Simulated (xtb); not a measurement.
C2H7ClSi, SMILES C[SiH](C)Cl. All values are semi-empirical tight-binding results from xtb (GFN2-xTB unless named), good for trends rather than for accurate numbers. The structure is a stationary point at GFN2-xTB.

### Question
Estimate the properties. (An estimate is asked for; the answer gives what the named calculation found.)

### Answer

| Item | Result |
|---|---|
| point group as xtb finds it | Cs |
| orbital gap | 6.34 eV |
| dipole moment | 2.25 D |
| zero-point energy | 52.1 kcal/mol |
| G − E(el) at 298.15 K (modified RRHO) | 32.5 kcal/mol |
| static polarisability (D4 model) | 67.8 bohr³ |
| solvation energy, GFN2-xTB/ALPB(water) | -1.3 kcal/mol |
| solvation energy, GFN2-xTB/ALPB(ch2cl2) | -4.2 kcal/mol |
